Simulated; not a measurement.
One change: `N=C(O)S` becomes `N=[C](O)[GeH2][NH2]`.

PBE0-D4/def2-TZVP geometries, multiplicity 1. Each molecule was computed in one conformer, which needn't be the lowest.

Scalar relativity is left out up to krypton.

```
                             property  `N=C(O)S`
    HOMO energy (PBE/def2-TZVPP) / eV      -6.30
    LUMO energy (PBE/def2-TZVPP) / eV      -1.08
 HOMO–LUMO gap (PBE0/def2-TZVPP) / eV       7.43
  LUMO energy (B3LYP/def2-TZVPP) / eV      -0.42
LUMO energy (ωB97M-V/def2-TZVPP) / eV       1.74
   LUMO energy (PBE0/def2-TZVPP) / eV      -0.12
```

**Question.** What does the change do to each property? (Estimate.)

**Answer.** The program gave:
| property | `N=[C](O)[GeH2][NH2]` | shift |
| --- | --- | --- |
| HOMO energy (PBE/def2-TZVPP) / eV | -5.75 | 0.55 |
| LUMO energy (PBE/def2-TZVPP) / eV | -1.24 | -0.16 |
| HOMO–LUMO gap (PBE0/def2-TZVPP) / eV | 6.86 | -0.57 |
| LUMO energy (B3LYP/def2-TZVPP) / eV | -0.55 | -0.13 |
| LUMO energy (ωB97M-V/def2-TZVPP) / eV | 1.61 | -0.13 |
| LUMO energy (PBE0/def2-TZVPP) / eV | -0.29 | -0.17 |

With PBE0 the HOMO rises by 0.40 eV and the LUMO falls by 0.17 eV, so the gap narrows by about 0.57 eV. PBE moves the HOMO by 0.55 eV and ωB97M-V by 0.30 eV.

B3LYP here is the variant with VWN-RPA as its local correlation; programs differ in this.

Positive LUMOs are unbound, so they and the gaps depend on the basis.

Wall-clock times of runs on species here (7 to 11 atoms): PBE0-D4/def2-TZVPP single point (2 runs), 2.5 to 2.6 s each on 2 to 4 threads; B97M-V/def2-TZVPP single point, 6.5 s on 2 threads; PBE0-D4/def2-TZVP relaxation (2 runs), 21 to 34 s each on 2 to 4 threads; PBE0-D4/def2-TZVP vibrational analysis, 88 s on 2 threads. They ran on AMD EPYC 7R43 or Arm Neoverse V2. The hosts were shared, and the program was a development build.
